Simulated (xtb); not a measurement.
C$_{4}$H$_{12}$N (SMILES CC[NH2+]CC), charge +1, singlet, geometry from GFN2-xTB. Base run: GFN2-xTB in xtb.

The xtb input:
```
$ xtb mol.xyz --gfn 2 --chrg 1 --uhf 0 --json

# file mol.xyz
17

C      2.32118577     0.48145458     0.31698878
C      0.96756250    -0.17322352     0.51847328
N      0.08849413     0.08751644    -0.65705893
C     -1.25486981    -0.56366406    -0.60952128
C     -2.15389824     0.08556691     0.42568360
H      2.82837580     0.08491368    -0.55958623
H      2.95005381     0.28265233     1.17969692
H      2.22997426     1.56038370     0.21639354
H      1.07575142    -1.25364395     0.62804078
H      0.48229329     0.22374059     1.41004296
H     -0.04377017     1.10424493    -0.74172856
H      0.59069458    -0.22438923    -1.49748750
H     -1.70677435    -0.47369107    -1.59925128
H     -1.11223351    -1.62257605    -0.38810757
H     -3.14459500    -0.35452648     0.35870007
H     -1.79437736    -0.07388486     1.43770990
H     -2.25473300     1.15335782     0.24524340
```

The base run was repeated with changes; each row names its change, and settings that it needs were set with it.

| change | ΔE vs base (eV) | SCF cycles |
|---|---|---|
| base | 0.00 | 9 |
| charge = 2; multiplicity = 2 | 19.27 | 15 |
| charge = 0; multiplicity = 2 | -3.66 | 9 |
| charge = 2; multiplicity = 4 | 29.75 | 17 |
| charge = 3; multiplicity = 1 | 43.80 | 18 |
| charge = 1; multiplicity = 3 | 10.37 | 13 |
| charge = 1; multiplicity = 5 | 24.15 | 15 |

All states are at the same geometry, so the differences are vertical. In GFN-xTB differences between charges lack an empirical shift and aren't ionisation energies, and spin states lack spin polarisation.
